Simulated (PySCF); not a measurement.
Dipole moment (D) of eight compounds of closed-shell metals: PBE beside r2SCAN, computed with PySCF for isolated molecules in the bases named; differences from unrounded values. The eight are the first of their class met in an unordered collection, after screening for sound electronic states; none was chosen by its value, except that the dipole had to exceed 0.05 D. Each molecule has one DFT geometry for both levels.

```csv
molecule,basis,r2SCAN,PBE,difference
"Al(F)(Br)(Me) (CH₃AlBrF), SMILES [CH3][Al]([F])[Br]",def2-TZVP,2.14,2.12,-0.02
"Mg(OMe)(SeH) (CH4MgOSe), SMILES [O]([Mg][SeH])C",def2-TZVP,1.07,0.87,-0.21
"Al(Me)2(OH)(OH2) (C2H9AlO2), SMILES O.[CH3][Al]([CH3])[OH] (of its parts, which are bonded in the computed structure), neutral, multiplicity 1",def2-TZVP,2.08,2.01,-0.06
"C3H8MgO, SMILES C[CH](C)[Mg][OH]",def2-TZVP,0.64,0.64,0.00
"Zn(Br)(OSiH3) (BrH3OSiZn), SMILES [Br][Zn][O][SiH3]",def2-TZVP,0.16,0.20,0.04
"C2H5AlO2, SMILES [CH]([Al]([OH])[OH])=C",def2-TZVP,1.74,1.68,-0.07
"C3H8Mg, SMILES [CH3][Mg][CH2]C",def2-TZVP,0.21,0.19,-0.01
"Ga(OH)(SiH3)2 (GaH7OSi2), SMILES [OH][Ga]([SiH3])[SiH3]",def2-TZVP,1.24,1.17,-0.07
```

PBE lies below r2SCAN in 6 and above it in 1 of the eight; the mean signed difference is -0.05 and the largest -0.21 D.
